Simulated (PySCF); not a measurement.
Spectrum to structure. Method: TDDFT CAM-B3LYP/def2-SVPD, vertical, gas phase, core orbitals frozen in the response (PySCF 2.14.0, density-fitted response routines). Geometries: PBE0-D3(BJ)/def2-SVP, one conformer each.

```
state  E (eV)       f  main configurations (H = HOMO, L = LUMO)
   S1    6.79  0.0014        H→L (76%), H→L+2 (10%), H→L+1 (9%)
   S2    7.09   0.372                    H→L+1 (85%), H→L (10%)
   S3    7.58   0.012                  H→L+3 (67%), H→L+2 (18%)
   S4    7.70   0.010                H-1→L+1 (51%), H→L+2 (20%)
   S5    7.85   0.011   H→L+2 (39%), H-1→L+1 (19%), H→L+3 (14%)
   S6    7.97  0.0044                H→L+4 (74%), H-1→L+1 (14%)
   S7    8.16  0.0081                               H→L+5 (82%)
   S8    8.18   0.028                               H→L+6 (92%)
   S9    8.68  0.0004   H-4→L+1 (75%), H-2→L+1 (9%), H-4→L (9%)
  S10    8.84   0.014                H-1→L (82%), H-1→L+1 (10%)
```

Task: Which structure fits? All have the formula C3H7FSi.
A. `C[C@@H]1[SiH2][C@H]1F`
B. `FC1C[SiH2]C1`
C. `F[SiH]1CCC1`
D. `C/C([SiH3])=C\F`
E. `[Si@@H]1(C)C[C@@H]1F`

Result: D. Its S1 lies at 6.79 eV; the nearest of the others has S1 at 6.25 eV. S1 is HOMO→LUMO (76%), HOMO→LUMO+2 (10%), HOMO→LUMO+1 (9%). Löwdin shares by element: HOMO carbon 69%, fluorine 13% (atoms not listed hold the other 17%); LUMO carbon 36%, silicon 30% (atoms not listed hold the other 34%). At the same level the other candidates give, for their lowest levels:
- `FC1C[SiH2]C1`: 7.74 eV (f 0.019); 7.92 eV (f 0.122); 8.01 eV (f 0.009); 8.18 eV (f 0.004); 8.27 eV (f 0.003); T1 6.95 eV; HOMO -9.88, LUMO 1.09 eV
- `C[Si@@H]1C[C@@H]1F`: 6.15 eV (f 0.007); 6.60 eV (f 0.164); 6.70 eV (f 0.021); 7.08 eV (f 0.002); 7.27 eV (f 0.012); T1 5.24 eV; HOMO -8.12, LUMO 1.12 eV
- `F[SiH]1CCC1`: 7.52 eV (f 0.011); 7.74 eV (f 0.000); 7.85 eV (f 0.022); 7.98 eV (f 0.005); 8.27 eV (f 0.020); T1 7.10 eV; HOMO -9.56, LUMO 1.30 eV
- `C[C@@H]1[SiH2][C@H]1F`: 6.25 eV (f 0.090); 6.37 eV (f 0.110); 6.59 eV (f 0.005); 6.87 eV (f 0.001); 7.02 eV (f 0.015); T1 4.85 eV; HOMO -8.22, LUMO 0.94 eV
Triplets come from the Tamm–Dancoff approximation.

Timing: 5 timed runs behind this (TDDFT CAM-B3LYP/def2-SVPD; inputs of 12 atoms) needed 25 to 85 s of wall time each (median 53 s), on one thread (processor not recorded).
